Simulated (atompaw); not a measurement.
# Scattering properties, PAW (atompaw) potential for Cm

| Item | Value |
| --- | --- |
| Element | Cm |
| Generator | atompaw 4.2.0.5 |
| Type | PAW |
| Functional | PBE |
| Relativity | scalar-relativistic |
| Frozen core | [Xe] 4f14 5d10 |
| Valence charge | 18 |
| Reference configuration | 5f7 6s2 6p6 6d1.5 7s1.5 7p0 |
| Partial waves | 6s (bound): rc 2.45 bohr; 7s (bound): rc 2.90 bohr; 6p (bound): rc 1.85 bohr; 7p (bound, empty): rc 2.40 bohr; 6d (bound): rc 2.90 bohr; 6d channel at 3.25 Ry: rc 2.90 bohr; 5f (bound): rc 1.50 bohr; 5f channel at -0.15 Ry: rc 1.50 bohr |
| Local potential | troulliermartins scheme with l = 4 at 0 Ry, radius 2.45 bohr |
| Core correction | smooth core density matched at 2.70 bohr |
| Augmentation charge | gaussian compensation charge, radius 2.10 bohr; PAW radius 2.90 bohr; waves and projectors: custom rrkj vanderbiltortho |

The phase is arctan(r·u′/u) with u = r·R(r), unwrapped; energies in Ry, scanned from -6 to 5 Ry. A pole is an energy at which the radial function vanishes at the test radius. The pseudo phase is shifted by a multiple of π to meet the all-electron one at the reference energy, and phase errors are pseudo minus all-electron; the curves can meet again beyond the range given. Levels narrower than the energy grid can be missing from the lists of poles.

Question: For each channel, where are the poles, and over which energies does the pseudopotential scatter like the atom?

Answer:

```csv
channel,radius (bohr),reference energy (Ry),"poles, all-electron","poles, pseudo",unbroken range about the reference energy with phases within 0.05 rad,phase error 1 Ry above the reference energy (rad)
s,2.92,-0.32,"-4.05, 2.40","-4.05, 1.50, 3.91",below 0.8,-0.042
p,2.92,-0.08,"-1.67, 4.35","-1.67, 3.48",below 3.2,-0.007
d,2.92,-0.13,0.90,0.89,the whole range,-0.002
f,2.92,-0.47,"-0.40, 4.04","-0.40, 4.08",the whole range,+0.000
```

Phases in the d channel:

```
E (Ry)  all-electron  pseudo
 -6.00         1.427   1.427
 -5.76         1.424   1.423
 -5.52         1.421   1.420
 -5.28         1.417   1.416
 -5.04         1.413   1.412
 -4.80         1.409   1.408
 -4.56         1.405   1.403
 -4.32         1.400   1.398
 -4.08         1.394   1.393
 -3.84         1.388   1.387
 -3.60         1.381   1.380
 -3.36         1.374   1.372
 -3.12         1.365   1.364
 -2.88         1.355   1.354
 -2.64         1.344   1.342
 -2.40         1.330   1.328
 -2.16         1.314   1.312
 -1.92         1.293   1.291
 -1.68         1.267   1.265
 -1.44         1.232   1.230
 -1.20         1.182   1.180
 -0.96         1.104   1.102
 -0.72         0.966   0.964
 -0.48         0.665   0.663
 -0.24        -0.077  -0.078
  0.00        -0.913  -0.913
  0.24        -1.272  -1.273
  0.48        -1.432  -1.434
  0.72        -1.523  -1.525
  0.96        -1.585  -1.587
  1.20        -1.632  -1.634
  1.44        -1.673  -1.675
  1.68        -1.711  -1.714
  1.92        -1.752  -1.754
  2.16        -1.797  -1.799
  2.40        -1.852  -1.855
  2.64        -1.927  -1.929
  2.88        -2.037  -2.038
  3.12        -2.219  -2.219
  3.36        -2.558  -2.559
  3.60        -3.155  -3.163
  3.84        -3.763  -3.780
  4.08        -4.114  -4.133
  4.32        -4.300  -4.319
  4.56        -4.409  -4.429
  4.80        -4.480  -4.502
```

Cost: the atompaw run behind this took 12 s (wall time) on one thread (processor not recorded).
